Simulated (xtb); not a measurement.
xtb input (GFN2-xTB):

```bash
xtb mol.xyz --gfn 2 --ohess tight --chrg -1 --uhf 1
```
mol.xyz:
```
2

Na    -0.49895965    -0.37594797    -0.62221320
F      0.49967305     0.37135557     0.61505155
```

Output:

```
-----------------------------------------------------------
     |                   =====================                   |
     |                           x T B                           |
     |                   =====================                   |
     |                         S. Grimme                         |
     |          Mulliken Center for Theoretical Chemistry        |
     |                    University of Bonn                     |
      -----------------------------------------------------------

   xtb is free software: you can redistribute it and/or modify it under
   the terms of the GNU Lesser General Public License as published by
   the Free Software Foundation, either version 3 of the License, or
   (at your option) any later version.

   xtb is distributed in the hope that it will be useful,
   but WITHOUT ANY WARRANTY; without even the implied warranty of
   MERCHANTABILITY or FITNESS FOR A PARTICULAR PURPOSE.  See the
   GNU Lesser General Public License for more details.

   Cite this work as:
   * C. Bannwarth, E. Caldeweyher, S. Ehlert, A. Hansen, P. Pracht,
     J. Seibert, S. Spicher, S. Grimme, WIREs Comput. Mol. Sci., 2020, 11,
     e01493. DOI: 10.1002/wcms.1493

   for GFN2-xTB:
   * C. Bannwarth, S. Ehlert and S. Grimme., J. Chem. Theory Comput., 2019,
     15, 1652-1671. DOI: 10.1021/acs.jctc.8b01176
   for GFN1-xTB:
   * S. Grimme, C. Bannwarth, P. Shushkov, J. Chem. Theory Comput., 2017,
     13, 1989-2009. DOI: 10.1021/acs.jctc.7b00118
   for GFN0-xTB:
   * P. Pracht, E. Caldeweyher, S. Ehlert, S. Grimme, ChemRxiv, 2019, preprint.
     DOI: 10.26434/chemrxiv.8326202.v1
   for GFN-FF:
   * S. Spicher and S. Grimme, Angew. Chem. Int. Ed., 2020, 59, 15665-15673.
     DOI: 10.1002/anie.202004239

   for ALPB and GBSA implicit solvation:
   * S. Ehlert, M. Stahn, S. Spicher, S. Grimme, J. Chem. Theory Comput.,
     2021, 17, 4250-4261. DOI: 10.1021/acs.jctc.1c00471

   for ddCOSMO and CPCM-X implicit solvation:
   * M. Stahn, S. Ehlert, S. Grimme, J. Phys. Chem. A,
     2023, XX, XXXX-XXXX. DOI: 10.1021/acs.jpca.3c04382

   for DFT-D4:
   * E. Caldeweyher, C. Bannwarth and S. Grimme, J. Chem. Phys., 2017,
     147, 034112. DOI: 10.1063/1.4993215
   * E. Caldeweyher, S. Ehlert, A. Hansen, H. Neugebauer, S. Spicher,
     C. Bannwarth and S. Grimme, J. Chem. Phys., 2019, 150, 154122.
     DOI: 10.1063/1.5090222
   * E. Caldeweyher, J.-M. Mewes, S. Ehlert and S. Grimme, Phys. Chem. Chem. Phys.
     2020, 22, 8499-8512. DOI: 10.1039/D0CP00502A

   for sTDA-xTB:
   * S. Grimme and C. Bannwarth, J. Chem. Phys., 2016, 145, 054103.
     DOI: 10.1063/1.4959605

   in the mass-spec context:
   * V. Asgeirsson, C. Bauer and S. Grimme, Chem. Sci., 2017, 8, 4879.
[...]

Wiberg/Mayer (AO) data.
largest (>0.10) Wiberg bond orders for each atom

 ---------------------------------------------------------------------------
     #   Z sym  total        # sym  WBO       # sym  WBO       # sym  WBO
 ---------------------------------------------------------------------------
     1  11 Na   0.236 --     2 F    0.236
     2   9 F    0.236 --     1 Na   0.236
 ---------------------------------------------------------------------------

molecular dipole:
                 x           y           z       tot (Debye)
 q only:       -1.212      -0.902      -1.493
   full:       -0.751      -0.557      -0.922       3.337
molecular quadrupole (traceless):
                xx          xy          yy          xz          yz          zz
 q only:        0.106      -2.867       1.810      -4.748      -3.542      -1.916
  q+dip:        0.186      -4.611       2.908      -7.634      -5.706      -3.093
   full:        0.222      -5.481       3.456      -9.075      -6.784      -3.679

           -------------------------------------------------
          |                Geometry Summary                 |
           -------------------------------------------------

      molecular mass/u    :       41.9881724
   center of mass at/Å    :       -0.0801393      -0.0625328      -0.1033108
  moments of inertia/u·Å² :       -0.1788349E-13   0.9234200E+02   0.9234200E+02
rotational constants/cm⁻¹ :       -0.9426364E+15   0.1825565E+00   0.1825565E+00

           -------------------------------------------------
          |               Frequency Printout                |
           -------------------------------------------------
 vibrational frequencies (cm⁻¹)
eigval :        0.00     0.00     0.00     0.00     0.00   128.37
Molecule has the following symmetry elements: (Cinf) (sigma)
It seems to be the Cinfv point group
 reduced masses (amu)
   1: 21.18   2: 21.18   3: 21.18   4: 20.80   5: 20.80   6: 20.80
 IR intensities (km·mol⁻¹)
   1: 23.22   2: 23.22   3: 23.22   4:  7.44   5:  7.44   6: 49.87
 Raman intensities (Ä⁴*amu⁻¹)
   1:  0.00   2:  0.00   3:  0.00   4:  0.00   5:  0.00   6:  0.00
 output can be read by thermo (or use thermo option).
 writing <g98.out> molden fake output.
 recommended (thermochemical) frequency scaling factor: 1.0
           -------------------------------------------------
          |             Thermodynamic Functions             |
           -------------------------------------------------

cin symmetry found (for desy threshold:  0.10E+00) used in thermo

          ...................................................
          :                      SETUP                      :
          :.................................................:
          :  # frequencies                           1      :
          :  # imaginary freq.                       0      :
          :  linear?                              true      :
          :  only rotor calc.                    false      :
          :  symmetry                              cin      :
          :  rotational number                       1      :
          :  scaling factor                  1.0000000      :
          :  rotor cutoff                   50.0000000 cm⁻¹ :
          :  imag. cutoff                  -20.0000000 cm⁻¹ :
          :.................................................:

    mode    ω/cm⁻¹     T·S(HO)/kcal·mol⁻¹    T·S(FR)/kcal·mol⁻¹   T·S(vib)
   ------------------------------------------------------------------------
       1    128.37    -0.88559 ( 97.75%)    -0.77659 (  2.25%)    -0.88314
   ------------------------------------------------------------------------

   temp. (K)  partition function   enthalpy   heat capacity  entropy
                                   cal/mol     cal/K/mol   cal/K/mol   J/K/mol
 298.15  VIB   2.17                  427.808      1.904      2.962
         ROT  0.114E+04              592.502      1.987     15.967
         INT  0.246E+04             1020.309      3.891     18.929
         TR   0.263E+27             1481.254      4.968     37.114
         TOT                        2501.5631     8.8594    56.0433   234.4851

       T/K    H(0)-H(T)+PV         H(T)/Eh          T*S/Eh         G(T)/Eh
   ------------------------------------------------------------------------
    298.15    0.398649E-02    0.427895E-02    0.266280E-01   -0.223490E-01
   ------------------------------------------------------------------------

         :::::::::::::::::::::::::::::::::::::::::::::::::::::
         ::                  THERMODYNAMIC                  ::
         :::::::::::::::::::::::::::::::::::::::::::::::::::::
         :: total free energy          -5.122383115156 Eh   ::
         ::.................................................::
         :: total energy               -5.100034093732 Eh   ::
         :: zero point energy           0.000292452343 Eh   ::
         :: G(RRHO) w/o ZPVE           -0.022641473766 Eh   ::
         :: G(RRHO) contrib.           -0.022349021423 Eh   ::
         :::::::::::::::::::::::::::::::::::::::::::::::::::::

optimized geometry written to: xtbopt.xyz

           -------------------------------------------------
          | TOTAL ENERGY               -5.100034093732 Eh   |
          | TOTAL ENTHALPY             -5.095755146823 Eh   |
          | TOTAL FREE ENERGY          -5.122383115156 Eh   |
          | GRADIENT NORM               0.000000060681 Eh/α |
          | HOMO-LUMO GAP               2.428330859977 eV   |
           -------------------------------------------------

------------------------------------------------------------------------
------------------------------------------------------------------------
 total:
 SCF:
Note: The following floating-point exceptions are signalling: IEEE_DENORMAL
normal termination of xtb
 ANC optimizer:
 analytical hessian:
```
